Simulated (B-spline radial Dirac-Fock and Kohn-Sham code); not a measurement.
# Magnetic form factor of the 4d shell of Cm⁵⁹⁺

System: Cm⁵⁹⁺, [Kr] 4d1.

Method: relativistic Hartree-Fock (Dirac-Fock) wave functions, averaged over the configuration. Computed with an atomic code on a B-spline grid. ⟨j_K⟩ is the integral of the 4d radial density with the spherical Bessel function j_K(4πsr), s = sin θ/λ.

```csv
s (Å⁻¹),⟨j0⟩,⟨j2⟩,⟨j4⟩
0,1.0000,0.0000,0.0000
0.05,0.9983,0.0007,0.0000
0.1,0.9931,0.0027,0.0000
0.15,0.9846,0.0061,0.0000
0.2,0.9728,0.0108,0.0000
0.25,0.9578,0.0167,0.0001
0.3,0.9398,0.0238,0.0002
0.35,0.9188,0.0320,0.0004
0.4,0.8951,0.0411,0.0006
0.45,0.8689,0.0511,0.0010
0.5,0.8404,0.0618,0.0015
0.6,0.7775,0.0849,0.0030
0.7,0.7083,0.1093,0.0053
0.8,0.6352,0.1339,0.0086
0.9,0.5600,0.1575,0.0129
1,0.4850,0.1793,0.0185
1.1,0.4120,0.1983,0.0251
1.2,0.3425,0.2139,0.0329
1.4,0.2196,0.2330,0.0511
1.6,0.1234,0.2349,0.0713
```

Radial moments of the shell: ⟨r²⟩ = 0.09330, ⟨r⁴⟩ = 0.01265, ⟨r⁶⟩ = 0.002228 in powers of bohr.
